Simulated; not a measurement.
Cartesian coordinates in Å:
```
F -1.799 -0.902 -0.669
C -0.997 -0.109 0.136
N 0.079 -0.881 0.712
B 1.317 -0.361 0.316
Si 0.312 1.001 -0.774
H -1.657 0.324 0.895
H -0.127 -1.649 1.341
H 2.377 -0.753 0.689
H 0.212 0.890 -2.252
H 0.284 2.441 -0.394
```

The species carries charge 0 and has multiplicity 1.

Question: List the ωB97M-V/def2-TZVPP orbital energies in eV. (Estimate.)

Answer: The calculation gave: Occupied: -1806.68, -677.19, -395.48, -284.07, -187.87, -147.80, -101.93, -101.90, -101.88, -36.15, -28.50, -21.41, -19.35, -16.97, -16.77, -16.34, -14.96, -13.78, -12.71, -12.17, -11.42, -10.73, -9.86. Lowest empty: 1.12, 1.83, 2.22, 2.77, 3.15, 3.53, 3.63, 4.26.

Wall time of a run on this molecule (10 atoms): wB97M-V/def2-TZVPP single point, 3 s. It ran on 4 threads of AMD EPYC 9R45. The host was shared, and the program was a development build.
